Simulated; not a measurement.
**Abstraction of F: Ge(CH3)F3 + C3H6F → Ge(CH3)F2 + C3H6F2**

Species: Ge(CH3)F3, singlet; C3H6F `[CH2]CCF`, doublet; Ge(CH3)F2, doublet; C3H6F2 (1,3-difluoropropane) `FCCCF`, singlet. A radical takes F: the energy is the difference in strength between the Ge–F bond broken and the C–F bond made.

Shapes, held fixed at every level: PBE0-D4/def2-TZVP. Flexible molecules stand in one conformer, not always the lowest. Programs: an electronic-structure code. Electronic energies: no zero-point or thermal term.

```csv
level,kind,ΔE (kJ/mol),less CCSD(T)/def2-TZVPP,core time (sum over the molecules)
MP2/def2-TZVPP,perturbation theory,+87.1,+0.7,–
r2SCAN-D4/def2-TZVPP,meta-GGA,+80.6,-5.8,58 s
B3LYP-D4/def2-TZVPP,global hybrid,+64.5,-21.9,49 s
wB97M-V/def2-TZVPP,range-separated hybrid,+66.0,-20.4,1.9 min
wB97X-V/def2-TZVPP,range-separated hybrid,+72.5,-13.9,89 s
B2PLYP/def2-TZVPP,double hybrid,+75.2,-11.2,58 s
CCSD(T)/def2-TZVPP,coupled cluster or CI,+86.4,0.0,25 min
```

The highest level, CCSD(T)/def2-TZVPP, gives ΔE = +86.4 kJ/mol; the levels span +64.5 to +87.1. The column of differences is taken from that level and isn't an error. No measured value is set beside it here. Open shells run unrestricted. Relativity is left out for Ge. Outer-core shells of Ge are correlated, in sets that cover them unevenly. Core time is wall time times threads, on shared x86 and Arm servers, and rough.

Cost: 28 timed runs behind this (inputs of 7 to 11 atoms) took 1.4 s to 3.7 min of wall time each (median 8.8 s), on 1 to 4 threads of various AMD EPYC, Arm Neoverse and Intel Xeon processors, plus one NVIDIA H100 GPU for one of the runs. The hosts and some GPUs were shared, and the program was a development build.
